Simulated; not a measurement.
Reaction (ligand exchange at the Si–O bond): `C[O][Ga]([Br])[O][SiH3]` + `C[SiH2][AlH][OH]` → `C[SiH2][AlH][O][SiH3]` + `C[O][Ga]([OH])[Br]`

Computed with an electronic-structure code on PBE0-D4/def2-TZVP structures; ΔE is electronic, products minus reactants. CBS: MP2 limit from def2 TZ/QZ plus the TZ coupled-cluster correction, frozen cores. Functionals use def2-TZVPP. B3LYP here is the variant with VWN-RPA as its local correlation; programs differ in this. For Br, Ga outer-core shells are correlated without core-valence functions, which leaves a few kJ/mol of doubt a bond. Scalar relativity is left out up to krypton. One conformer a species, not always the lowest.

| level | ΔE (kJ/mol) | difference from CCSD(T)/CBS |
| --- | --- | --- |
| PBE-D4 | -11.2 | -1.7 |
| r2SCAN-D4 | -10.9 | -1.4 |
| PBE0-D4 | -10.9 | -1.4 |
| B3LYP-D4 | -10.6 | -1.1 |
| ωB97X-V | -10.1 | -0.6 |
| ωB97M-V | -10.3 | -0.8 |
| B2PLYP | -9.8 | -0.3 |
| PBE | -11.1 | -1.6 |
| r2SCAN | -10.8 | -1.3 |
| PBE0 | -10.8 | -1.3 |
| B3LYP | -10.6 | -1.1 |
| HF/def2-TZVPP | -9.3 | 0.2 |
| MP2/def2-TZVPP | -8.6 | 0.9 |
| SCS-MP2/def2-TZVPP | -8.7 | 0.8 |
| CCSD/def2-TZVPP | -8.8 | 0.7 |
| CCSD(T)/def2-TZVPP | -8.6 | 0.9 |
| HF/def2-QZVPP | -9.7 | -0.2 |
| MP2/def2-QZVPP | -9.3 | 0.2 |
| SCS-MP2/def2-QZVPP | -9.3 | 0.2 |
| HF/CBS(def2) | -9.7 | -0.2 |
| MP2/CBS(def2) | -9.5 | 0.0 |
| CCSD/CBS(def2) | -9.7 | -0.2 |
| CCSD(T)/CBS | -9.5 | 0 |

Largest T1 diagnostic among the species: 0.012.

CCSD(T)/CBS has its own doubt, a few kJ/mol and more with outer-core shells, so smaller differences from it don't rank the levels.

Wall-clock times of runs on species here (9 to 14 atoms): PBE-D4/def2-TZVPP single point (4 runs), 2.7 to 7 s each on 2 to 4 threads, plus one NVIDIA H100 GPU for one of the runs; PBE0-D4/def2-TZVP vibrational analysis (2 runs), 2.4 to 9.2 min each on 2 threads, plus one NVIDIA H100 GPU for one of the runs. The processor was Intel Xeon Platinum 8488C (where recorded). Some hosts and some GPUs were shared, and the program was a development build.
